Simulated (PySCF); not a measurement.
# How methods differ on the ionisation energy of Bk⁷⁶⁺

Bk⁷⁶⁺ [Ar] 3d3 (4F) → Bk⁷⁷⁺ [Ar] 3d2 (3F), as a difference of total energies. Calculation: PySCF 2.14, in an uncontracted even-tempered set (16 s from 26 bohr⁻², ratio 2.5; 13 p from 34 bohr⁻², ratio 2.5; 7 d from 34 bohr⁻², ratio 2.5; 4 f from 120 bohr⁻², ratio 2.7; 3 g from 180 bohr⁻², ratio 2.7); the spin-free X2C one-electron Hamiltonian (Gaussian nucleus). Correlated levels: outer shells: [Ne] frozen; virtual orbitals above 40 to 60 times the deepest correlated orbital energy dropped. The calculations carry no spin-orbit coupling.

```csv
method,ionisation energy (eV)
UHF,9941.8
LDA,9938.4
PBE,9939.2
PBE0,9940.3
r2SCAN,9942.8
TPSS,9936.6
B3LYP,9940.6
MP2 (outer shells),9941.8
SCS-MP2 (outer shells),9941.5
```

Spin-orbit coupling is strong in these open shells (close to jj coupling). The scalar numbers leave it out and a first-order estimate fails, so it can dominate the gap to the real levels.

Breit and QED terms and the two-electron picture change are absent.

For comparison: 10070 ± 110 eV (theoretical estimate listed by NIST; NIST Atomic Spectra Database, ionization energies).
